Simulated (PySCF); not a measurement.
Finite-field polarisability of At⁺ (astatine, charge +1)

[Xe] 4f14 5d10 6s2 6p4, high-spin 3P determinant. Calculation: PySCF 2.14, in ANO-RCC-VTZP (8s7p5d3f2g, 93 functions); the spin-free X2C one-electron Hamiltonian (Gaussian nucleus). Frozen: [Xe] 4f14 5d10. Energy changes in a uniform field (μhartree):

| axis | F (au) | HF | MP2 | CCSD | CCSD(T) |
| --- | --- | --- | --- | --- | --- |
| x | 0.0032 | -98.773 | -98.948 | -98.962 | -98.948 |
| x | 0.0064 | -395.109 | -395.809 | -395.865 | -395.809 |
| y | 0.0031 | -101.169 | -100.913 | -100.636 | -100.644 |
| y | 0.0062 | -404.704 | -403.681 | -402.570 | -402.601 |

By symmetry the remaining axis equals x.

Task: Derive α along x at CCSD(T) from the two fields.

Result: With ΔE = −αF²/2 − γF⁴/24, α = −(16 ΔE(F) − ΔE(2F))/(6F²) = 19.33 bohr³.

Task: And the mean polarisability at each level?

Result: The components xx, yy, zz at CCSD(T) are 19.33, 20.95, 19.33, the third axis being equal by symmetry to one of the two computed. Means: HF 19.88, MP2 19.88, CCSD 19.87, CCSD(T) 19.87 bohr³.

Spin-orbit coupling is strong in this species (close to jj coupling), so the high-spin LS determinant is a model state, not a physical level.

The basis has no added diffuse functions, which lowers α.
